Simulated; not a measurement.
Reaction (substitution at a C–C bond): `CCCCBr` + `BO` → `BOCCC` + `CBr`

Isolated molecules relaxed with PBE0-D4/def2-TZVP; ΔE leaves out vibrations. CBS: MP2 limit from def2 TZ/QZ plus the TZ coupled-cluster correction, frozen cores. This one scheme is used for every species. Functionals use def2-TZVPP. B3LYP here is the variant with VWN-RPA as its local correlation; programs differ in this. For Br outer-core shells are correlated without core-valence functions, which leaves a few kJ/mol of doubt a bond. Scalar relativity is left out up to krypton. One conformer a species, not always the lowest.

(1) Is it downhill or uphill in electronic energy at CCSD(T)/CBS, and by how much? (Best estimate.)

(2) What do these levels give: PBE-D4, ωB97M-V, B2PLYP, PBE, r2SCAN, B3LYP, CCSD/def2-TZVPP, HF/def2-QZVPP, MP2/def2-QZVPP, SCS-MP2/def2-QZVPP, HF/CBS(def2), MP2/CBS(def2)? (Best estimate.)

Largest T1 diagnostic among the species: 0.014.

## Answers

(1) Computed: Uphill: ΔE = +11.3 kcal/mol.

(2) The calculation gave: PBE-D4 9.9, ωB97M-V 10.2, B2PLYP 9.3, PBE 9.2, r2SCAN 9.7, B3LYP 7.8, CCSD/def2-TZVPP 10.5, HF/def2-QZVPP 7.2, MP2/def2-QZVPP 12.8, SCS-MP2/def2-QZVPP 11.3, HF/CBS(def2) 7.2, MP2/CBS(def2) 13.1 kcal/mol.

In def2-TZVPP, CCSD(T) changes the Hartree–Fock value by +3.3 kcal/mol (the triples alone add +0.3 kcal/mol) and MP2 changes it by +5.2 kcal/mol. The D4 term adds +1.2 kcal/mol with B3LYP and +0.7 kcal/mol with PBE0; it sums over pairs of atoms, weighted by their polarisabilities, and B3LYP, whose exchange is more repulsive, gets the larger term.

Wall-clock times of runs on species here (5 to 14 atoms): PBE-D4/def2-TZVPP single point (4 runs), 0.75 to 8 s each on 2 to 4 threads, plus one NVIDIA H100 GPU for one of the runs; CCSD(T)/def2-QZVPP single point, 37 s on 2 threads. They ran on AMD EPYC 7R13 or Arm Neoverse V2 (where recorded). Some hosts and some GPUs were shared, so the times are rough. The program was a development build.
